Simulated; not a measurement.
Basis-set extrapolation for CHClFNO2Si, SMILES `O=C1N[Si](F)(Cl)O1` (PBE0-D4/def2-TZVP geometry, frozen core). Multiplicity 1, RHF reference.

```tsv
	def2-TZVPP	def2-QZVPP
HF	-1090.879615	-1090.917485
MP2 correlation	-1.346740	-1.461761
CCSD(T) correlation	-1.418646	not run
```

Energies in hartree. Use E(X) = E(∞) + A·exp(−7.88·√X) for Hartree–Fock and E(X) = E(∞) + B·X^(−2.97) for correlation, with X = 3 and 4, and add CCSD(T) minus MP2 of the smaller set to the MP2 limit.

**Question.** What is the CCSD(T) energy at the basis-set limit?

**Answer.** HF limit: -1090.917485 + (-0.037870) × 0.13774 = -1090.92270. MP2 limit: -1.461761 + (-0.115021) × 0.74074 = -1.54696. Higher-order term: -1.418646 − (-1.346740) = -0.07191. Total: -1092.54157 hartree, 152.7 kcal/mol below CCSD(T)/def2-TZVPP.

Wall times of runs on this molecule (8 atoms): PBE0-D4/def2-TZVPP single point, 3.3 s; CCSD(T)/def2-TZVPP single point, 3.8 min. They ran on 4 threads of Arm Neoverse V2. The hosts were shared with other jobs. The program was a development build.
